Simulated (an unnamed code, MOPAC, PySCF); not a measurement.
Isomers of H6O2Si3. Isolated molecules, 0 K electronic values unless said otherwise. One relaxed conformer stands for each flexible species; it need not be the lowest. Strings in code marks are SMILES.

Quantity: electronic energy of isomers of H6O2Si3 relative to `O1[SiH2]O[SiH2][SiH2]1`, in eV. The restricted reference of `O[SiH](O)[SiH]=[SiH2]` is unstable towards unrestricted orbitals. Semi-empirical values (MOPAC) are differences of heats of formation.

Level 1: frozen-core CCSD(T)/cc-pVTZ // B3LYP-D3(BJ)/def2-TZVP (unnamed code)
Level 2: ωB97X-D3(BJ)/def2-TZVP // B3LYP-D3(BJ)/def2-TZVP (PySCF)
Level 3: M06-2X/6-31G* // B3LYP-D3(BJ)/def2-TZVP (PySCF)
Level 4: PM3 // B3LYP-D3(BJ)/def2-TZVP (MOPAC)

| species | level 1 | level 2 | level 3 | level 4 |
|---|---|---|---|---|
| `O=[Si]([SiH3])[SiH2]O` (Si–Si–Si–O torsion 1°, Si–Si–O–H torsion -179°) | 3.61 | 3.74 | 3.83 | 3.66 |
| `O=[Si](O)[SiH2][SiH3]` (Si–Si–O–H torsion -178°, O–Si–Si–Si torsion -108°) | 2.95 | 3.06 | 3.21 | 3.18 |
| `O[SiH](O)[SiH]=[SiH2]` | 3.28 | 3.62 | 3.66 | 3.90 |
| `O[SiH]1[SiH2]O[SiH2]1` (H–O–Si–Si torsion 44°) | 1.82 | 1.83 | 1.94 | 1.41 |
| `O=[SiH]O[SiH2][SiH3]` (O–Si–O–Si torsion 0°, Si–O–Si–Si torsion 0°) | 2.20 | 2.33 | 2.30 | 2.49 |
| `O[Si@@H]1O[SiH2][SiH2]1` (H–O–Si–Si torsion 179°) | 1.42 | 1.43 | 1.54 | 1.42 |
| `O[Si@@]1([SiH3])O[SiH2]1` (H–O–Si–Si torsion 178°) | 2.63 | 2.74 | 2.75 | 2.88 |
| `O=[SiH][Si@@H](O)[SiH3]` (O–Si–Si–Si torsion 119°, Si–Si–O–H torsion -2°) | 3.63 | 3.74 | 3.90 | 3.90 |
